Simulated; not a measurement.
The numbers below are computed, except where a source is named.
Yb XXIX, configuration [Kr] 4d6.

Level of theory: Dirac Kohn-Sham, revPBE, spin-unpolarised, spherical densities, finite nucleus; open shells fill j = l - 1/2 first; Fermi nuclear charge, rms radius 5.3108 fm (a radial shooting solver on a logarithmic mesh with Libxc functionals).

Energy parts (hartree):
total: -13695.0808
kinetic: 15257.3011
electron-nucleus: -32407.6069
Hartree: 3711.0749
exchange-correlation: -255.8499

Orbitals (lengths in bohr, moments of r in powers of bohr; r(max) is where P^2 peaks):
orbital	occ.	eigenvalue (hartree)	r(max)
1s1/2	2	-2283.646	0.01237
2s1/2	2	-417.1260	0.07077
2p1/2	2	-399.5408	0.05298
2p3/2	4	-361.0858	0.05940
3s1/2	2	-121.9994	0.1993
3p1/2	2	-114.2991	0.1871
3p3/2	4	-106.0334	0.2002
3d3/2	4	-93.00740	0.1577
3d5/2	6	-91.20004	0.1613
4s1/2	2	-49.67626	0.4388
4p1/2	2	-46.45625	0.4369
4p3/2	4	-44.13602	0.4598
4d3/2	4	-38.83380	0.4485
4d5/2	2	-38.35107	0.4551

The highest occupied level is 4d5/2 at -1043.6 eV. Summed over all electrons, <r^2> = 4.423 bohr^2, which gives a Langevin (diamagnetic) susceptibility term of -3.5 x 10^-6 cm^3/mol. The electron density at the nucleus is 1.028e+06 e/bohr^3.

The run behind this needed 0.11 s of wall time on one thread (processor not recorded).
